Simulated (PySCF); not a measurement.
AsF2H3Si, SMILES F[SiH](F)[AsH2]. Heavy atoms are numbered as in [SiH:1]([F:2])([F:3])[AsH2:4]. Hydrogens are named by the atom that carries them.

The structure is a stationary point at PBE0-D3(BJ)/def2-SVP. The structure was generated by enumeration, and PubChem lists no compound with its InChIKey, so it may never have been made.

Level of theory: PBE/def2-TZVP run with PySCF.

ESP charges are fitted to the potential on shells at 1.4 to 2.0 van der Waals radii. Atomic charges (e), one atom of each kind:

```
atom        meta-Löwdin  ESP fit
----------  -----------  -------
Si1 (SiH)          1.13     0.55
F2                -0.47    -0.22
As4 (AsH2)        -0.12    -0.09
H on Si1          -0.11    -0.09
H on As4           0.02     0.03
```

Computed Mayer and Wiberg (Löwdin basis) orders of the bonds:
```csv
bond,Mayer,Wiberg
Si1–F2,1.14,1.76
Si1–F3,1.14,1.76
Si1–As4,1.07,1.38
```
